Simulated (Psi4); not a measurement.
Here is a job for Psi4 on the radical NC–CF2, with one C–F bond stretched to 1.5 times its length.
```
memory 2 GB

molecule mol {
0 2
  C     0.002648   -0.068288   -0.335192
  C    -0.007926    0.204371    1.003159
  F     1.103691   -0.189634   -1.050853
  F    -1.631869   -0.325823   -1.419262
  N    -0.016898    0.435715    2.138718
}

set basis 3-21g
set reference uhf
set stability_analysis follow
set scf_type pk

energy('scf')
print_variables()
```

### Question
Predict the total energy from Psi4 with HF/3-21G.

### Answer
-327.065539 Ha

### Question
What is the computed nuclear repulsion energy (HF/3-21G)?

### Answer
133.3277 Eh

### Question
Estimate the <S^2> that HF/3-21G returns for this input.

### Answer
1.522

### Question
Estimate the number of basis functions that HF/3-21G returns for this input.

### Answer
45

### Question
Give the dipole moment at the level HF/3-21G.

### Answer
0.93 D

The energy, <S^2> and dipole moment belong to the UHF state on which the SCF converged, which isn't shown to be the lowest. With the bond stretched, this state is strongly spin-contaminated: its <S^2> lies far above that of a pure doublet.
